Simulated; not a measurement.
```yaml
crystal:
  periodic: [false, false, false]
  atoms:
    - {symbol: In, position_ang: [-2.061621, -0.102813, -0.881988]}
    - {symbol: B, position_ang: [-0.390776, -0.783232, 0.472415]}
    - {symbol: C, position_ang: [0.338311, 0.267540, 1.195850]}
    - {symbol: C, position_ang: [1.419935, 0.951897, 1.052945]}
    - {symbol: C, position_ang: [1.323803, -0.025994, -0.073986]}
    - {symbol: H, position_ang: [-3.732047, -0.462531, -0.588341]}
    - {symbol: H, position_ang: [-1.742804, 0.867926, -2.292146]}
    - {symbol: H, position_ang: [-0.250067, -1.924724, 0.799731]}
    - {symbol: H, position_ang: [2.046429, 1.741599, 1.419204]}
    - {symbol: H, position_ang: [1.078172, 0.369817, -1.056968]}
    - {symbol: H, position_ang: [1.970656, -0.899486, -0.046708]}
basis:
  gaussian: {orbitals: STO-3G}
magnetization: {spin_polarized: true, initial_magnetization: 6}
hamiltonian: {xc: {name: revPBE0}, dispersion: d3bj}
output: {forces: true}
```

```sh
$ dft run in.yaml --threads 4 --pin off --events-out ev --progress --plain --max-ram 10444MiB
```

Output, abridged:

```
Functional definition: revPBE0
727 factors; integrals over basis functions are off by at most 8.3e-5 eV
mean field evaluation 1: about -158472.8910 eV, gradient 6.1e1 eV
mean field evaluation 2: about -158359.4212 eV, gradient 8.3e1 eV
mean field evaluation 4: about -158506.3054 eV, gradient 1.3e1 eV
mean field evaluation 8: about -158507.9862 eV, gradient 1.1e0 eV
mean field evaluation 16: about -158507.9720 eV, gradient 1.7e-2 eV
mean field -158507.97200860 eV, -5825.0605307538 hartree, gradient 3.6e-5 eV, S^2 12.023658; 4 other end points of the search recorded, 0 dependent functions left out
reference -158507.97203360 eV, -5825.0605316725 hartree; 42, 36 occupied and 11, 17 virtual orbitals, 727 factors
Total energy: -158508.49736095 eV, -5825.0798370964 hartree
Atom 0 at    -2.061621    -0.102813    -0.881988 Å, force    -0.467643    -0.035243    -0.340334 eV/Å
Atom 1 at    -0.390776    -0.783232     0.472415 Å, force    -1.090070    -3.433225    -3.462275 eV/Å
Atom 2 at     0.338311     0.267540     1.195850 Å, force   -13.139191    -3.754041     7.978668 eV/Å
Atom 3 at     1.419935     0.951897     1.052945 Å, force    13.448202     7.217513    -3.796389 eV/Å
Atom 4 at     1.323803    -0.025994    -0.073986 Å, force     0.514087    -0.168179     0.193986 eV/Å
Atom 5 at    -3.732047    -0.462531    -0.588341 Å, force     1.459860     0.700701    -0.534773 eV/Å
Atom 6 at    -1.742804     0.867926    -2.292146 Å, force    -0.780606    -1.247473     1.440463 eV/Å
Atom 7 at    -0.250067    -1.924724     0.799731 Å, force    -0.821621     0.411318    -0.812666 eV/Å
Atom 8 at     2.046429     1.741599     1.419204 Å, force     0.152112     0.448382     0.303106 eV/Å
Atom 9 at     1.078172     0.369817    -1.056968 Å, force     0.089414     0.155482    -0.733164 eV/Å
Atom 10 at     1.970656    -0.899486    -0.046708 Å, force     0.635455    -0.295236    -0.236622 eV/Å
Dipole moment:     0.073850     0.158972    -0.374685 e Å
```

In this input the spin is set far too high for this molecule. The run converged. The result belongs to that input, not to the molecule as meant.
